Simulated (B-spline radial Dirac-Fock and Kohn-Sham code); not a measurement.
## Electron momentum distribution of Ds⁸³⁺: Compton profiles

System: the Ds⁸³⁺ ion in the configuration 1s2 2s2 2p6 3s2 3p6 3d9 (predicted ground configuration).

Method: the impulse approximation on relativistic Hartree-Fock (Dirac-Fock) wave functions, averaged over the configuration. Computed with a B-spline atomic structure program. pz is in atomic units of momentum; subshell profiles are per electron, for a selection of subshells; open shells are spread over both j values by their weights.

```
 pz   J total   J 3p3/2   J 3d3/2   J 3d5/2
  0    0.5382    0.0288    0.0185    0.0193
1.2    0.5370    0.0288    0.0185    0.0193
1.4    0.5365    0.0288    0.0185    0.0193
1.6    0.5360    0.0288    0.0185    0.0193
1.8    0.5355    0.0288    0.0185    0.0193
  2    0.5348    0.0288    0.0185    0.0193
2.5    0.5329    0.0288    0.0185    0.0193
  3    0.5306    0.0287    0.0185    0.0193
  4    0.5246    0.0286    0.0185    0.0193
  5    0.5168    0.0283    0.0184    0.0193
  7    0.4958    0.0271    0.0184    0.0193
 10    0.4514    0.0234    0.0181    0.0189
 15    0.3558    0.0142    0.0165    0.0169
 20    0.2611   0.00636    0.0132    0.0131
 30    0.1349   0.00156   0.00601   0.00552
 40   0.07412   0.00141   0.00220   0.00185
 60   0.02752  0.000707  0.000283  0.000201
100  0.007489  8.23e-05  1.03e-05  5.31e-06
```

J(0) = 0.5382. The 3p3/2 subshell gives the largest part, 21 %.

Mean momentum ⟨p⟩ by subshell (a.u.): 1s1/2 167, 2s1/2 59.1, 2p1/2 75.3, 2p3/2 51.5, 3s1/2 28.6, 3p1/2 33.8, 3p3/2 27.0, 3d3/2 32.0, 3d5/2 30.4.
